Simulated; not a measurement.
The numbers below are computed, except where a source is named.
Hs XV, 94 electrons, occupied as [Hg] 5f(5/2: 6, 7/2: 7) 6p(1/2: 1, 3/2: 0) (not the ground configuration).

Level of theory: Dirac Kohn-Sham, PBE, spin-unpolarised, spherical densities, finite nucleus; Fermi nuclear charge, rms radius 5.97 fm (estimated from 0.836 A^(1/3) + 0.57 fm) (a radial shooting solver on a logarithmic mesh with Libxc functionals).

Energy parts (hartree):
total: -42802.4317
kinetic: 58782.2747
electron-nucleus: -115537.1275
Hartree: 14595.9082
exchange-correlation: -643.4871

Orbitals (lengths in bohr, moments of r in powers of bohr; r(max) is where P^2 peaks):
| orbital | occ. | eigenvalue (hartree) | <r> | r(max) | small-component weight |
|---|---|---|---|---|---|
| 1s1/2 | 2 | -6384.277 | 0.01052 | 0.005810 | 1.88e-01 |
| 2s1/2 | 2 | -1281.515 | 0.04319 | 0.03715 | 4.59e-02 |
| 2p1/2 | 2 | -1246.670 | 0.03386 | 0.02481 | 4.64e-02 |
| 2p3/2 | 4 | -922.0733 | 0.04654 | 0.03611 | 3.60e-02 |
| 3s1/2 | 2 | -346.1862 | 0.1139 | 0.1064 | 1.61e-02 |
| 3p1/2 | 2 | -329.3365 | 0.1056 | 0.09709 | 1.61e-02 |
| 3p3/2 | 4 | -251.5141 | 0.1282 | 0.1191 | 1.30e-02 |
| 3d3/2 | 4 | -225.0718 | 0.1095 | 0.09030 | 1.29e-02 |
| 3d5/2 | 6 | -211.1648 | 0.1157 | 0.09578 | 1.23e-02 |
| 4s1/2 | 2 | -103.0457 | 0.2446 | 0.2355 | 6.19e-03 |
| 4p1/2 | 2 | -94.90983 | 0.2404 | 0.2299 | 6.11e-03 |
| 4p3/2 | 4 | -73.05972 | 0.2821 | 0.2705 | 4.92e-03 |
| 4d3/2 | 4 | -60.34503 | 0.2740 | 0.2566 | 4.69e-03 |
| 4d5/2 | 6 | -56.67875 | 0.2853 | 0.2672 | 4.44e-03 |
| 4f5/2 | 6 | -39.95432 | 0.2652 | 0.2198 | 4.09e-03 |
| 4f7/2 | 8 | -38.89221 | 0.2705 | 0.2243 | 3.98e-03 |
| 5s1/2 | 2 | -32.17070 | 0.4873 | 0.4717 | 2.29e-03 |
| 5p1/2 | 2 | -28.61458 | 0.4968 | 0.4773 | 2.18e-03 |
| 5p3/2 | 4 | -22.51897 | 0.5794 | 0.5546 | 1.71e-03 |
| 5d3/2 | 4 | -17.30647 | 0.6160 | 0.5765 | 1.49e-03 |
| 5d5/2 | 6 | -16.41311 | 0.6407 | 0.5988 | 1.39e-03 |
| 5f5/2 | 6 | -10.29450 | 0.7419 | 0.6533 | 1.01e-03 |
| 5f7/2 | 7 | -10.10846 | 0.7558 | 0.6655 | 9.74e-04 |
| 6s1/2 | 2 | -12.14257 | 0.9678 | 0.9308 | 7.29e-04 |
| 6p1/2 | 1 | -10.82095 | 1.019 | 0.9739 | 6.62e-04 |
| 6p3/2 | 0 | -9.30222 | 1.170 | 1.126 | 5.28e-04 |

The highest occupied level is 5f7/2 at -275.07 eV. The density falls to 0.001 e/bohr^3 at r = 2.10 bohr. Summed over all electrons, <r^2> = 21.72 bohr^2, which gives a Langevin (diamagnetic) susceptibility term of -17.2 x 10^-6 cm^3/mol.

The run behind this took 0.2 s of wall time on one thread (processor not recorded).
